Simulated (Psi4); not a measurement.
# Nuclear repulsion and electron count by hand

System: CH3O (SMILES C=[OH+]), charge +1, singlet, at a GFN2-xTB geometry. Level: Psi4 with HF/pcseg-1. Sums are taken with unrounded values, so a last digit can differ.

Coordinates (Å):

```
atom         x         y         z
----  --------  --------  --------
O1    -0.10365  -0.12933   0.58989
C2     0.11173   0.04017  -0.60083
H3     0.14194   1.01609  -1.10405
H4     0.28838  -0.85777  -1.21133
H5    -0.27150   0.63533   1.20123
```

Q: Work out the nuclear repulsion energy and the numbers of alpha and beta electrons.

A: In atomic units each pair adds Z_i Z_j / r_ij, with r in bohr (1 bohr = 0.529177 Å).
| pair | r (Å) | r (bohr) | Z_i Z_j | term (Eh) |
|---|---|---|---|---|
| O1-C2 | 1.2219 | 2.3090 | 48 | 20.7885 |
| O1-H3 | 2.0595 | 3.8920 | 8 | 2.0555 |
| O1-H4 | 1.9821 | 3.7456 | 8 | 2.1358 |
| O1-H5 | 0.9933 | 1.8770 | 8 | 4.2620 |
| C2-H3 | 1.0984 | 2.0757 | 6 | 2.8905 |
| C2-H4 | 1.1001 | 2.0789 | 6 | 2.8862 |
| C2-H5 | 1.9361 | 3.6587 | 6 | 1.6399 |
| H3-H4 | 1.8826 | 3.5576 | 1 | 0.2811 |
| H3-H5 | 2.3728 | 4.4840 | 1 | 0.2230 |
| H4-H5 | 2.8919 | 5.4650 | 1 | 0.1830 |
The sum is 37.3455 Eh; Psi4 gives 37.3455 Eh. The atomic numbers add up to 17, so at charge +1 there are 16 electrons; multiplicity 1 means 0 unpaired, so 8 alpha and 8 beta.
